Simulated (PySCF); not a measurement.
The same groups moved round the core (butadiene amino+boryl). Isolated molecules, 0 K electronic values unless said otherwise. One relaxed conformer stands for each flexible species; it need not be the lowest. Strings in code marks are SMILES.

The LUMO from two functionals at the same geometries (PBE0-D4/def2-TZVP), both in PySCF: PBE-D3(BJ)/def2-TZVP and PBE0-D4/def2-TZVP. 

```
species           PBE-D3(BJ)/def2-TZVP (eV)  PBE0-D4/def2-TZVP (eV)
----------------  -------------------------  ----------------------
`C=C(N)C(B)=C`                        -2.92                   -1.99
`C=C/C(=C\N)B`                        -1.87                   -0.94
`C(=C(/B)C=C)/N`                      -2.33                   -1.42
`B/C(N)=C/C=C`                        -2.94                   -2.11
`B/C(N)=C\C=C`                        -2.95                   -2.12
`B/C=C(/N)C=C`                        -2.59                   -1.73
`C(=C)/C(N)=C/B`                      -2.84                   -1.99
`B/C=C/C(=C)N`                        -3.07                   -2.21
`B/C=C/C=C\N`                         -2.55                   -1.73
`B/C=C\C=C/N`                         -2.60                   -1.78
```

Over these rows, drawn at random from the members with no instability flagged (it was tested for open shells, ions and some series alone), PBE minus PBE0-D4: mean -0.86 eV, from -0.93 eV to -0.81 eV.
